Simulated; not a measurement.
Program: an electronic-structure code.

input.yaml

```yaml
crystal:
  periodic: [false, false, false]
  atoms:
    - { symbol: Ti, position_ang: [-0.032521, -0.028587, 0.032132] }
    - { symbol: Cl, position_ang: [0.030709, 0.135812, 2.221911] }
    - { symbol: O, position_ang: [1.609818, -0.074964, -0.615801] }
    - { symbol: H, position_ang: [2.213889, -0.824102, -0.767889] }
    - { symbol: O, position_ang: [-0.839785, 1.384557, -0.653775] }
    - { symbol: H, position_ang: [-1.782548, 1.559005, -0.826993] }
    - { symbol: O, position_ang: [-0.901866, -1.497734, -0.330818] }
    - { symbol: H, position_ang: [-1.389896, -2.302486, -0.091667] }
basis:
  gaussian: { orbitals: def2-SVP }
hamiltonian:
  xc: lda
md:
  timestep: 0.25
  n_steps: 25
  ensemble: nve
  temperature: 1000.0
  initial_velocities: maxwell_boltzmann
  seed: 840381
  friction: 0.01
```

Launched with:

```bash
$ dft run input.yaml --threads 2 --pin off --max-ram 3072MiB --backend cpu --events-out ev --progress --plain --runs-dir out
```

Task: Does this input run?

Result: The program refused the input.

```
Error: invalid value for `md.friction`: only applies to ensemble: nvt_langevin or npt_langevin — drop it or switch ensemble
```

The LDA/def2-SVP dynamics run behind this (8 atoms in its input) lasted 0.03 s of wall time on 2 threads of Arm Neoverse V1. The host was shared with other jobs. The program was a development build.
